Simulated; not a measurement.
All-electron atom: Rh V in [Kr] 4d5 (the NIST ground configuration). Method: Dirac Kohn-Sham, RPBE, spin-unpolarised, spherical densities, point nucleus; open shells are shared between the two j in proportion to 2j + 1; computed with a radial shooting solver on a logarithmic mesh with Libxc functionals.

Radial electron density D(r) = 4 pi r^2 rho(r):

| r (bohr) | D(r) (e/bohr) |
|---|---|
| 0.002797 | 6.356 |
| 0.003642 | 9.697 |
| 0.004743 | 14.46 |
| 0.006176 | 20.93 |
| 0.008042 | 29.15 |
| 0.01047 | 38.64 |
| 0.01353 | 47.80 |
| 0.01761 | 55.10 |
| 0.02293 | 57.90 |
| 0.02986 | 55.45 |
| 0.03889 | 50.69 |
| 0.05063 | 49.97 |
| 0.06593 | 57.72 |
| 0.08585 | 68.95 |
| 0.1118 | 70.58 |
| 0.1444 | 58.57 |
| 0.188 | 47.10 |
| 0.2448 | 51.05 |
| 0.3188 | 56.45 |
| 0.4151 | 42.89 |
| 0.5406 | 21.89 |
| 0.7039 | 14.37 |
| 0.9166 | 15.20 |
| 1.193 | 11.67 |
| 1.542 | 5.590 |
| 2.007 | 1.652 |
| 2.614 | 0.3147 |
| 3.404 | 0.03270 |
| 4.432 | 0.001357 |

D(r) has 4 maxima, at r = 0.0229, 0.101, 0.309, 0.902 bohr, and minima at 0.0460, 0.199, 0.715 bohr, inside which lie 2.06, 11.10, 29.11 electrons.

The calculation behind this took 0.11 s (wall time) on one thread (processor not recorded).
